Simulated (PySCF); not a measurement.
**Solvent effects on NMR parameters**

Mapped SMILES: `[CH:1]#[C:2][Si@H:3]([O:4][CH3:5])[n:6]1[cH:7][cH:8][n:9][cH:10]1`. Each H is labelled by its parent atom.

GIAO PBE0/pcSseg-1 in PySCF on one PBE0-D3(BJ)/def2-SVP conformer, non-relativistic, equivalent nuclei averaged. Solvents enter as an IEF-PCM continuum (tetrahydrofuran with ε = 7.4, acetone with ε = 20.5) around the gas-phase geometry. Shifts are referred to TMS computed in the same medium.

Gas phase, δ in ppm: C10 142.9, C8 138.2, C7 123.8, C1 105.7, C2 82.9, C5 52.4, Si3 -49.5, H(C10) 7.36, H(C8) 7.33, H(C7) 7.16, H(Si3) 5.06, H(C5) 3.84, H(C1) 2.56. Dipole moment 5.27 D.

(1) How does each δ change in the continuum?

(2) Which of the listed nuclei move most (in ppm), and what does the model miss? (N and O are left out, as their reference compounds move with the solvent too.)

## Answers

(1) 
```tsv
atoms	environment	Δδ, tetrahydrofuran	Δδ, acetone
C10	aromatic CH between two ring heteroatoms	+3.3	+3.9
C8	aromatic CH next to a ring nitrogen	-0.5	-0.6
C7	aromatic CH next to a ring nitrogen	+3.1	+3.6
C1	terminal alkyne carbon	+3.9	+4.5
C2	alkyne carbon	-0.1	-0.1
C5	methyl carbon bonded to O	+1.2	+1.4
Si3	silicon bonded to C, N, O, H	+0.8	+0.9
H(C10)	hydrogen on an aromatic CH between two ring heteroatoms	+0.24	+0.29
H(C8)	hydrogen on an aromatic CH next to a ring nitrogen	+0.04	+0.05
H(C7)	hydrogen on an aromatic CH next to a ring nitrogen	+0.35	+0.41
H(Si3)	hydrogen on a silicon bonded to C, N, O	+0.09	+0.11
H(C5)	hydrogen on a methyl carbon bonded to O	+0.10	+0.12
H(C1)	hydrogen on a terminal alkyne carbon	+0.45	+0.52
```

Changes are relative to the gas phase. The dipole moment becomes 6.41 D in tetrahydrofuran, 6.60 D in acetone.

(2) C1 (terminal alkyne carbon, +4.5 ppm) in acetone. A continuum only polarises the solute; specific hydrogen bonds, the anisotropy of aromatic solvents and changes of geometry or conformer are outside it.

Timing: 3 timed runs behind this (PBE0/pcSseg-1 NMR shielding; inputs of 18 atoms) needed 70 to 82 s of wall time each, on one thread of Intel Xeon at 2.7 GHz. The hosts were shared with other jobs.
